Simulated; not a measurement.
Results of a calculation; reference values are marked as such.
All-electron atom: Fr V in [Hg] 6p3 (the NIST ground configuration). Level of theory: Dirac Kohn-Sham, XLYP, spin-unpolarised, spherical densities, point nucleus; open shells are shared between the two j in proportion to 2j + 1 (a radial shooting solver on a logarithmic mesh with Libxc functionals).

Normalised radial functions P(r) = r R(r) (large component), r in bohr:

r,6s1/2,6p1/2,6p3/2
0.0009116,0.0493,0.0067,0.0008
0.00145,0.0666,0.0105,0.0019
0.002287,0.0862,0.0167,0.0043
0.003609,0.1051,0.0273,0.0095
0.00574,0.1146,0.0456,0.0209
0.009056,0.0984,0.0744,0.0426
0.01429,0.0369,0.1142,0.0792
0.02272,-0.0749,0.1508,0.1260
0.03585,-0.1694,0.1356,0.1449
0.05657,-0.1024,0.0063,0.0631
0.08997,0.1611,-0.1877,-0.1322
0.1419,0.1929,-0.1327,-0.1767
0.224,-0.2461,0.2366,0.1487
0.3562,-0.1578,0.1440,0.2253
0.562,0.4917,-0.4252,-0.3208
0.8866,-0.0205,-0.0992,-0.2578
1.41,-0.9039,0.7661,0.5987
2.225,-0.6095,0.7051,0.7646
3.51,-0.1065,0.1851,0.2612
5.583,-0.0030,0.0094,0.0183
8.808,0.0000,0.0000,0.0001

6s1/2: eigenvalue -65.675 eV, 5 radial nodes at r = 0.0170, 0.0690, 0.178, 0.395, 0.879 bohr, <r> = 1.68 bohr, 90 % of the charge inside 2.38 bohr. 6p1/2: eigenvalue -51.602 eV, 4 radial nodes at r = 0.0574, 0.169, 0.398, 0.932 bohr, <r> = 1.88 bohr, 90 % of the charge inside 2.68 bohr. 6p3/2: eigenvalue -45.635 eV, 4 radial nodes at r = 0.0667, 0.188, 0.439, 1.03 bohr, <r> = 2.07 bohr, 90 % of the charge inside 2.95 bohr.

Run time: the run behind this needed 0.2 s of wall time on one thread (processor not recorded).
